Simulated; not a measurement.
Values are calculated unless marked as measured or tabulated.
Species: Hf3+. Configuration: [Xe] 4f14 6d1 (not the ground configuration).

Level of theory: scalar-relativistic Kohn-Sham, exchange-only PBE, spin-polarised, spherical densities, point nucleus; open shells are filled with parallel spins first (spin-orbit coupling, left out, can overturn this in heavy ions) (a radial shooting solver on a logarithmic mesh with Libxc functionals).

Energy parts (hartree):
total: -15071.8481
kinetic: 16520.8037
electron-nucleus: -37107.1246
Hartree: 5816.8906
exchange: -302.4178

Orbitals (lengths in bohr, moments of r in powers of bohr):
| orbital | occ. | eigenvalue (hartree) | <r^4> | <r^2> |
|---|---|---|---|---|
| 1s down | 1 | -2400.575 | 6.616e-07 | 0.0004949 |
| 1s up | 1 | -2400.575 | 6.616e-07 | 0.0004949 |
| 2s up | 1 | -411.5469 | 0.0001006 | 0.007639 |
| 2s down | 1 | -411.5465 | 0.0001006 | 0.007639 |
| 2p up | 3 | -361.4864 | 0.00007815 | 0.006284 |
| 2p down | 3 | -361.4861 | 0.00007815 | 0.006284 |
| 3s up | 1 | -94.68999 | 0.003730 | 0.04976 |
| 3s down | 1 | -94.68991 | 0.003730 | 0.04976 |
| 3p up | 3 | -79.73827 | 0.003987 | 0.05041 |
| 3p down | 3 | -79.73816 | 0.003987 | 0.05041 |
| 3d up | 5 | -62.05386 | 0.003093 | 0.04186 |
| 3d down | 5 | -62.05363 | 0.003093 | 0.04186 |
| 4s up | 1 | -20.02897 | 0.08911 | 0.2476 |
| 4s down | 1 | -20.02866 | 0.08911 | 0.2476 |
| 4p up | 3 | -15.12544 | 0.1189 | 0.2819 |
| 4p down | 3 | -15.12515 | 0.1189 | 0.2819 |
| 4d up | 5 | -8.79255 | 0.1800 | 0.3326 |
| 4d down | 5 | -8.79218 | 0.1799 | 0.3325 |
| 5s up | 1 | -3.65744 | 2.981 | 1.424 |
| 5s down | 1 | -3.65406 | 2.980 | 1.423 |
| 5p up | 3 | -2.48080 | 5.739 | 1.944 |
| 5p down | 3 | -2.47691 | 5.746 | 1.945 |
| 4f up | 7 | -1.81595 | 0.8504 | 0.5779 |
| 4f down | 7 | -1.81500 | 0.8477 | 0.5772 |
| 5d up | 0 | -1.14662 | 27.13 | 4.028 |
| 5d down | 0 | -1.14258 | 25.32 | 3.950 |
| 6s up | 0 | -1.06011 | 100.6 | 8.368 |
| 6s down | 0 | -1.04771 | 84.31 | 7.752 |
| 6d up | 1 | -0.51878 | 715.2 | 22.67 |

The highest occupied level is 6d up at -14.117 eV. The configuration is held as typed, so some empty levels lie below it. The density falls to 0.001 e/bohr^3 at r = 4.83 bohr.

Time and hardware: the calculation behind this took 0.22 s of wall time on one thread (processor not recorded).
